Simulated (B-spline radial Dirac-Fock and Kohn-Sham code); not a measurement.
Magnetic form factor of the 4f shell of Md⁴⁷⁺

System: the Md⁴⁷⁺ ion, [Kr] 4d10 4f8.

Model: relativistic Hartree-Fock (Dirac-Fock) wave functions, averaged over the configuration. Program: a radial finite-basis atomic code. ⟨j_K⟩ is the integral of the 4f radial density with the spherical Bessel function j_K(4πsr), s = sin θ/λ.

Hund's rules give S = 3, L = 3, J = 6 for 4f8, so g = 1.500, and the dipole approximation is F = ⟨j0⟩ + C₂⟨j2⟩ with C₂ = (2 − g)/g = 0.333.

| s (Å⁻¹) | ⟨j0⟩ | ⟨j2⟩ | ⟨j4⟩ | ⟨j6⟩ | F (dipole) |
| --- | --- | --- | --- | --- | --- |
| 0 | 1.0000 | 0.0000 | 0.0000 | 0.0000 | 1.0000 |
| 0.04 | 0.9990 | 0.0004 | 0.0000 | 0.0000 | 0.9991 |
| 0.05 | 0.9985 | 0.0006 | 0.0000 | 0.0000 | 0.9987 |
| 0.06 | 0.9978 | 0.0009 | 0.0000 | 0.0000 | 0.9981 |
| 0.07 | 0.9970 | 0.0012 | 0.0000 | 0.0000 | 0.9974 |
| 0.09 | 0.9950 | 0.0020 | 0.0000 | 0.0000 | 0.9957 |
| 0.11 | 0.9925 | 0.0030 | 0.0000 | 0.0000 | 0.9935 |
| 0.13 | 0.9896 | 0.0042 | 0.0000 | 0.0000 | 0.9910 |
| 0.16 | 0.9842 | 0.0063 | 0.0000 | 0.0000 | 0.9863 |
| 0.19 | 0.9779 | 0.0088 | 0.0000 | 0.0000 | 0.9808 |
| 0.23 | 0.9677 | 0.0128 | 0.0001 | 0.0000 | 0.9720 |
| 0.28 | 0.9525 | 0.0188 | 0.0001 | 0.0000 | 0.9588 |
| 0.34 | 0.9307 | 0.0273 | 0.0003 | 0.0000 | 0.9398 |
| 0.41 | 0.9008 | 0.0388 | 0.0006 | 0.0000 | 0.9137 |
| 0.49 | 0.8612 | 0.0538 | 0.0012 | 0.0000 | 0.8792 |
| 0.59 | 0.8049 | 0.0746 | 0.0025 | 0.0001 | 0.8298 |
| 0.72 | 0.7231 | 0.1036 | 0.0051 | 0.0002 | 0.7576 |
| 0.87 | 0.6214 | 0.1372 | 0.0100 | 0.0005 | 0.6671 |
| 1.05 | 0.4970 | 0.1739 | 0.0186 | 0.0012 | 0.5550 |
| 1.27 | 0.3534 | 0.2082 | 0.0332 | 0.0032 | 0.4228 |
| 1.53 | 0.2095 | 0.2290 | 0.0541 | 0.0076 | 0.2858 |

Radial moments of the shell: ⟨r²⟩ = 0.08414, ⟨r⁴⟩ = 0.01129, ⟨r⁶⟩ = 0.002222 in powers of bohr.

Values without a named source are computed, but for edge energies of neutral atoms, which are taken from tables.
